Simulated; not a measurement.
Pa2+, 89 electrons, occupied as [Xe] 4f14 5d10 5f2 6p6 6d1 7d2 (not the ground configuration).

Calculated with a radial shooting solver on a logarithmic mesh with Libxc functionals: Dirac Kohn-Sham, PBE, spin-unpolarised, spherical densities, point nucleus; open shells fill j = l - 1/2 first.

Energy parts (hartree):
total: -27297.1291
kinetic: 33302.3798
electron-nucleus: -70240.0807
Hartree: 10108.6011
exchange-correlation: -468.0293

Orbitals (lengths in bohr, moments of r in powers of bohr; <r^-3> diverges for s and p1/2; r(max) is where P^2 peaks):
orbital  occ.  eigenvalue (hartree)  <r^-3>    r(max)      <r^2>      <r>  small-component weight
1s1/2       2             -4146.229       -  0.008271  0.0002695  0.01386                1.24e-01
2s1/2       2             -771.9770       -   0.04933   0.003980  0.05744                2.93e-02
2p1/2       2             -743.9679       -   0.03532   0.002751  0.04660                2.94e-02
2p3/2       4             -610.6527   33950   0.04413   0.003918  0.05670                2.49e-02
3s1/2       2             -194.9151       -    0.1392    0.02575   0.1495                1.00e-02
3p1/2       2             -182.2330       -    0.1290    0.02317   0.1406                9.97e-03
3p3/2       4             -151.6046    8381    0.1465    0.02932   0.1588                8.66e-03
3d3/2       4             -131.5251    1489    0.1128    0.02203   0.1370                8.56e-03
3d5/2       6             -125.2790    1153    0.1174    0.02367   0.1424                8.23e-03
4s1/2       2             -50.09932       -    0.3101     0.1198   0.3256                3.62e-03
4p1/2       2             -44.41307       -    0.3062     0.1198   0.3242                3.51e-03
4p3/2       4             -36.47346    2196    0.3404     0.1476   0.3605                3.01e-03
4d3/2       4             -27.41753   364.9    0.3284     0.1476   0.3578                2.80e-03
4d5/2       6             -25.95377   275.1    0.3382     0.1565   0.3688                2.68e-03
4f5/2       6             -14.06503   67.25    0.2888     0.1518   0.3596                2.34e-03
4f7/2       8             -13.68771   63.03    0.2931     0.1563   0.3651                2.29e-03
5s1/2       2             -11.86265       -    0.6472     0.5205   0.6823                1.14e-03
5p1/2       2              -9.67981       -    0.6672     0.5679   0.7112                1.05e-03
5p3/2       4              -7.83038   509.8    0.7388     0.6998   0.7898                8.83e-04
5d3/2       4              -4.63924   69.61    0.8018     0.8938   0.8875                6.97e-04
5d5/2       6              -4.36470   51.85    0.8253     0.9502   0.9151                6.60e-04
5f5/2       2              -1.08758   5.975     1.072      2.207    1.363                3.11e-04
5f7/2       0              -1.05572   5.515     1.091      2.290    1.389                3.01e-04
6s1/2       0              -2.65696       -     1.372      2.424    1.476                2.93e-04
6p1/2       2              -2.00353       -     1.491      2.950    1.626                2.42e-04
6p3/2       4              -1.66237   92.93     1.663      3.665    1.813                1.97e-04
6d3/2       1              -0.86097   9.296     2.079      6.267    2.357                1.19e-04
6d5/2       0              -0.82444   6.937     2.142      6.665    2.430                1.13e-04
7p1/2       0              -0.58494       -     3.404      15.50    3.731                5.40e-05
7p3/2       0              -0.52077   17.43     3.875      18.92    4.132                4.37e-05
7d3/2       2              -0.32788   1.790     5.191      32.60    5.430                2.75e-05
7d5/2       0              -0.32069   1.397     5.294      33.74    5.522                2.72e-05

The highest occupied level is 7d3/2 at -8.922 eV. The configuration is held as typed, so some empty levels lie below it. Summed over all electrons, <r^2> = 115.9 bohr^2, which gives a Langevin (diamagnetic) susceptibility term of -91.8 x 10^-6 cm^3/mol. The density falls to 0.001 e/bohr^3 at r = 6.06 bohr.

Cost: the calculation behind this took 0.33 s of wall time on one thread (processor not recorded).
